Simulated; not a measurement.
Er13+, configuration [Kr] 4d10 4f7 5s1 5p1 (not the ground configuration). Calculated with a radial shooting solver on a logarithmic mesh with Libxc functionals: scalar-relativistic Kohn-Sham, PBEsol, spin-polarised, spherical densities, finite nucleus; open shells are filled with parallel spins first (spin-orbit coupling, left out, can overturn this in heavy ions); Fermi nuclear charge, rms radius 5.2516 fm.

Normalised radial functions P(r) = r R(r), r in bohr:

r         4p down    5s up    5p up
0.002461   0.0152   0.1221   0.0076
0.00323    0.0241   0.1453   0.0120
0.00424    0.0379   0.1693   0.0189
0.005521   0.0585   0.1909   0.0292
0.007247   0.0906   0.2071   0.0452
0.009437   0.1364   0.2108   0.0681
0.01239    0.2035   0.1938   0.1016
0.01626    0.2942   0.1459   0.1467
0.02117    0.4031   0.0628   0.2009
0.02779    0.5238  -0.0594   0.2606
0.03618    0.6178  -0.1953   0.3067
0.0475     0.6336  -0.3080   0.3127
0.06234    0.4918  -0.3234   0.2390
0.08118    0.1535  -0.1852   0.0669
0.1066    -0.3577   0.1064  -0.1890
0.1399    -0.8217   0.4049  -0.4110
0.1821    -0.9011   0.4601  -0.4229
0.239     -0.3666   0.1153  -0.1131
0.3113     0.5855  -0.4322   0.3725
0.4086     1.4207  -0.6970   0.6641
0.5363     1.5702  -0.2711   0.3833
0.6983     1.1077   0.5632  -0.3431
0.9166     0.5018   1.1584  -1.0134
1.203      0.1392   1.0564  -1.1005
1.567      0.0225   0.5534  -0.6839
2.056      0.0016   0.1551  -0.2355
2.677      0.0000   0.0221  -0.0428
3.514      0.0000   0.0012  -0.0031

4p down: eigenvalue -578.04 eV, 2 radial nodes at r = 0.0886, 0.266 bohr, <r> = 0.530 bohr, 90 % of the charge inside 0.767 bohr. 5s up: eigenvalue -278.14 eV, 4 radial nodes at r = 0.0246, 0.0975, 0.253, 0.587 bohr, <r> = 1.05 bohr, 90 % of the charge inside 1.47 bohr. 5p up: eigenvalue -241.41 eV, 3 radial nodes at r = 0.0876, 0.255, 0.623 bohr, <r> = 1.13 bohr, 90 % of the charge inside 1.59 bohr.

Cost: the run behind this took 0.19 s on one thread (processor not recorded).
